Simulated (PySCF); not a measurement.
From one molecule to another.

First species: C6H13NO.
Atom-mapped SMILES: `[CH3:1][O:2]/[CH:3]=[C:4](/[CH3:5])[C@@H:6]([CH3:7])[NH2:8]` (hydrogens: H9, H10, H11 on C1; H12 on C3; H13, H14, H15 on C5; H16 on C6; H17, H18, H19 on C7; H20, H21 on N8)

Structure used (PBE0-D3(BJ)/def2-SVP), in Å, numbered top down from 1:
```
atom  x, y, z in Å
C1     3.4185    0.2023    0.0945
O2     2.0584    0.0159    0.3634
C3     1.2481    1.0465    0.0186
C4    -0.0672    0.9058   -0.1988
C5    -0.9249    2.0972   -0.4950
C6    -0.7286   -0.4522   -0.1240
C7    -1.6013   -0.5822    1.1207
N8    -1.5569   -0.6531   -1.3090
H9     3.9547   -0.6732    0.4838
H10    3.6181    0.2873   -0.9895
H11    3.8130    1.1072    0.5936
H12    1.7348    2.0306   -0.0339
H13   -0.3249    3.0127   -0.6039
H14   -1.6617    2.2729    0.3070
H15   -1.5039    1.9352   -1.4165
H16    0.0846   -1.1979   -0.0362
H17   -2.4260    0.1459    1.0992
H18   -2.0458   -1.5895    1.1800
H19   -1.0069   -0.4205    2.0313
H20   -2.0315   -1.5521   -1.2496
H21   -0.9677   -0.6925   -2.1387
```

Second species: bicyclo[2.1.0]pentane, C5H8.
SMILES with atom numbers: `[CH2:1]1[CH2:2][C@H:3]2[CH2:4][C@@H:5]12` (hydrogens: H6, H7 on C1; H8, H9 on C2; H10 on C3; H11, H12 on C4; H13 on C5)

Cartesian coordinates in Å at the PBE0-D3(BJ)/def2-SVP level; atoms count from 1:
```xyz
13
C5H8 angstrom
C     -0.935   -0.572   -0.591
C     -0.992    0.675    0.334
C      0.520    0.826    0.197
C      1.205   -0.425    0.647
C      0.575   -0.397   -0.709
H     -1.277   -1.530   -0.165
H     -1.463   -0.407   -1.541
H     -1.551    1.504   -0.122
H     -1.369    0.523    1.359
H      1.058    1.773    0.102
H      0.768   -1.036    1.447
H      2.297   -0.384    0.659
H      1.163   -0.549   -1.618
```

Levels: wB97X-D/def2-SVPD for dipole moment, HOMO energy, LUMO energy, HOMO–LUMO gap, static isotropic polarisability and electronic spatial extent ⟨r²⟩ about the centre of nuclear charge; TDDFT wB97X-D/def2-SVPD for lowest singlet excitation; PBE0-D3(BJ)/def2-SVP for rotational constant A and rotational constant C. Geometries: PBE0-D3(BJ)/def2-SVP. Each structure is a single optimised conformer of the isolated species, non-relativistic unless stated. Electronic properties by PySCF.

Dipoles, sizes and rotational constants follow the conformer. The torsions of the flexible species, by atom-mapped SMILES:
- `[CH3:1][O:2]/[CH:3]=[C:4](/[CH3:5])[C@@H:6]([CH3:7])[NH2:8]`: C1–O2–C3–C4 158°, C3–C4–C6–C7 108°, H–N8–C6–C4 -178°, H–N8–C6–C4 65°

(1) Which has the higher rotational constant A?

(2) Which has the higher HOMO energy?

(3) Which has the higher rotational constant C?

(4) Which of the two has the higher HOMO–LUMO gap, and by how much?

(5) Which has the higher S1 energy?

(6) Which of the two has the higher ⟨r²⟩, and by how much?

(7) Which has the higher static isotropic polarisability?

(8) Which of the two has the higher dipole moment, and by how much?

Answers

(1) The second: 9.212 GHz against 3.059 GHz, a difference of 6.153 GHz.

(2) The first: -7.93 eV against -9.24 eV, a difference of 1.31 eV.

(3) The second: 4.814 GHz against 1.042 GHz, a difference of 3.772 GHz.

(4) The second: 11.86 eV against 10.22 eV, a difference of 1.64 eV.

(5) The second: 7.59 eV against 6.21 eV, a difference of 1.38 eV.

(6) The first: 1276 bohr² against 350 bohr², a difference of 926 bohr².

(7) The first: 90.7 au against 54.6 au, a difference of 36.1 au.

(8) The first: 1.83 D against 0.26 D, a difference of 1.57 D.

On the first: In atomic units the dipole is 0.72 e·bohr (1 au = 2.5417 D). A dipole of 1.83 D is allowed in C1, and pure rotational transitions are dipole-allowed.

On the second: S1 lies 4.27 eV below the HOMO–LUMO gap; its leading configuration is HOMO→LUMO, weight 0.88. The principal polarisabilities are 50.8, 54.7 and 58.5 au; their mean is the isotropic value.

Wall times with 13 to 21 atoms in the input: TDDFT wB97X-D/def2-SVPD (2 runs), 33 s to 1.7 min each; PBE0-D3(BJ)/def2-SVP geometry optimisation (2 runs), 21 s to 4.2 min each. They ran on one thread (processor not recorded). This isn't a like-for-like benchmark.
